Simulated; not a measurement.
Program: an electronic-structure code.

A structure relaxed at PBE0-D4/def2-TZVP, charge 0, multiplicity 1:

```xyz
8

N     0.552   -1.701   -0.786
Al    0.039   -0.195   -0.053
C    -0.352    1.557    0.486
O    -0.850    0.391    1.277
H     0.334   -2.616   -0.426
H     1.105   -1.771   -1.623
H    -1.164    2.153    0.068
H     0.335    2.183    1.057
```

(1) Give its formula and SMILES.

(2) Point group (tolerance 0.08 Å, 0.16 Å for H)?

(3) Summarise the bond lengths by kind.

Results:

(1) CH4AlNO, `[NH2][Al]1[CH2][O]1`.

(2) Cs.

(3) 1 × Al–N 1.751 Å; 2 × H–N 1.006 to 1.007 Å; 1 × Al–C 1.875 Å; 1 × Al–O 1.703 Å; 1 × C–O 1.494 Å; 2 × C–H 1.091 Å.

Wall times of runs on this molecule (8 atoms): PBE0-D4/def2-TZVP relaxation, 30 s; PBE0-D4/def2-TZVP vibrational analysis, 96 s. They ran on 2 threads of Arm Neoverse V1. The hosts were shared, and the program was a development build.
